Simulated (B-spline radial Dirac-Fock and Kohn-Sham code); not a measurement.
**Compton profile of At⁷⁸⁺**

System: the At⁷⁸⁺ ion, [He] 2s2 2p3.

The run's input, task.json:

```json
{"items": [{
  "Z": 85,
  "q": 78,
  "cfg": [[1, 0, 2], [2, 0, 2], [2, 1, 3]],
  "A": 210,
  "rrms": 5.5391,
  "do": ["scatter"],
  "s": [0.0, 0.05, 0.1, 0.15, 0.2, 0.25, 0.3, 0.35, 0.4, 0.45, 0.5, 0.6, 0.7, 0.8, 0.9, 1.0, 1.1, 1.2, 1.4, 1.6, 1.8, 2.0, 2.5, 3.0, 3.5, 4.0, 5.0, 6.0],
  "pz": [0, 0.1, 0.2, 0.3, 0.4, 0.5, 0.6, 0.8, 1.0, 1.2, 1.4, 1.6, 1.8, 2.0, 2.5, 3.0, 4.0, 5.0, 7.0, 10.0, 15.0, 20.0, 30.0, 40.0, 60.0, 100.0],
  "hv_scatter": [1000, 2000, 5000, 8047.8, 30000, 50000, 100000, 1000000]
}]}
```

Launch: `python xray_run.py task.json out`

Calculated with a radial B-spline solver, using the impulse approximation on Dirac-Fock orbitals of the configuration average with a finite nucleus. pz is in atomic units of momentum; subshell profiles are per electron, for a selection of subshells; open shells are spread over both j values by their weights.

```tsv
pz	J total	J 2s1/2	J 2p1/2	J 2p3/2
7	0.1108	0.0243	0.0139	0.0159
10	0.1020	0.0205	0.0137	0.0156
15	0.08434	0.0136	0.0130	0.0143
20	0.06646	0.00787	0.0115	0.0123
30	0.03907	0.00207	0.00775	0.00729
40	0.02376	0.000835	0.00447	0.00363
60	0.01072	0.000718	0.00129	0.000788
100	0.003057	0.000289	0.000146	5.34e-05
```

Q: What is the peak value J(0), and which subshell contributes most to it?

A: J(0) = 0.1202. The 2s1/2 subshell gives the largest part, 48 %.

Mean momentum ⟨p⟩ by subshell (a.u.): 1s1/2 96.5, 2s1/2 35.6, 2p1/2 46.2, 2p3/2 39.0.
